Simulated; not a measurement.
Reactions of CH5BOS (`CSBO`).

Gas-phase electronic energies from the program, PBE0-D4/def2-TZVP geometries. CBS: MP2 limit from def2 TZ/QZ plus the TZ coupled-cluster correction, frozen cores. This one scheme is used for every species. Functionals use def2-TZVPP. Triplets are unrestricted, without spin–orbit coupling. Each species was taken in one conformer, which may not be the lowest.

```
                                         reaction  r2SCAN-D4 (kJ/mol)  CCSD/CBS(def2) (kJ/mol)
         `CSBO` + `N[SiH3]` → `OBN[SiH3]` + CH₃SH                 -42                      -49
                                  `CSBO` → `BSCO`                 195                      197
               `CSBO` → `[CH2]` (triplet) + `OBS`                 401                      411
`CSBO` + `NC(O)O[SiH3]` → `CSBO[SiH3]` + `NC(O)O`                  -5                       -7
`CSBO` + `N=C(N)[SiH3]` → `N=C(N)BO` + `CS[SiH3]`                  -5                      -11
                                `CSBO` → `CB(O)S`                 -63                      -62
                      `CSBO` + H₂S → `CSBS` + H₂O                  37                       39
   `CSBO` + `C[S][AlH2]` → `O[BH][AlH2]` + `CSSC`                 248                      243
```

Q: Give the CCSD(T)/CBS values in the same order. (Best estimate.)

A: Computed: -46, 195, 423, -7, -9, -61, 36, 243 kJ/mol.

Largest T1 diagnostic: 0.014, for `N=C(N)BO`.

Wall times of runs on species here (3 to 12 atoms): PBE0-D4/def2-TZVPP single point (20 runs), 0.2 to 9.5 s each; PBE0-D4/def2-TZVP vibrational analysis (18 runs), 0.8 s to 9.3 min each. They ran on 2 to 4 threads of various AMD EPYC, Arm Neoverse and Intel Xeon processors (where recorded). Some hosts were shared, so the times are rough. The program was a development build.
